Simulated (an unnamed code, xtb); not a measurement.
One start, two levels: C2H6F2Si (intended: SMILES C[SiH2]C(F)F), torsions set: C1-Si2-C3-F4 = -120 deg, H6-C1-Si2-C3 = 60 deg.

```xyz
11

C     -0.5557    -0.1931     1.4508
Si    -0.6297     0.2228    -0.3679
C      1.0476    -0.0437    -1.1442
F      1.5029     1.1457    -1.6799
F      1.9362    -0.4862    -0.1833
H      0.1882     0.4612     1.9498
H     -0.2571    -1.2542     1.5746
H     -1.5540    -0.0340     1.9074
H     -1.0262     1.6291    -0.5314
H     -1.6168    -0.6445    -1.0273
H      0.9647    -0.8032    -1.9484
```
Charge 0, spin multiplicity 1.

With GFN2-xTB as run in xtb the first stationary point (first-order saddle, 45i cm⁻¹; C1) lies 20.67 kJ/mol below the start; after following the imaginary mode down by a further 3.59 kJ/mol, the intended bonds are there; point group C1.

Question: What does PBE-D3(BJ)/def2-TZVP, restricted as run in the unnamed code give from the same start?

Answer: The same connectivity: the first stationary point (minimum) lies 20.05 kJ/mol below the start; the intended bonds are there; point group Cs.
Distances (Å): C1–Si2 1.872, C1–H6 1.099, C1–H7 1.099, C1–H8 1.099, Si2–C3 1.931, Si2–H9 1.496, Si2–H10 1.496, C3–F4 1.390, C3–F5 1.390, C3–H11 1.105; angles (°): Si2–C1–H6 110.3, Si2–C1–H7 110.3, Si2–C1–H8 111.0, H6–C1–H7 108.3, H6–C1–H8 108.4, H7–C1–H8 108.4, C1–Si2–C3 108.9, C1–Si2–H9 112.5, C1–Si2–H10 112.5, C3–Si2–H9 106.8, C3–Si2–H10 106.8, H9–Si2–H10 109.0, Si2–C3–F4 109.8, Si2–C3–F5 109.8 (the first ones only).  Bonds are judged by distance (1.2 times the sum of covalent radii, 1.32 for bridging hydrogen, 1.5 where pieces are held stiffly; atoms across a flat four-ring of two O, N, S or halogen bridges, and doubly bridged s-block atoms, are not joined).
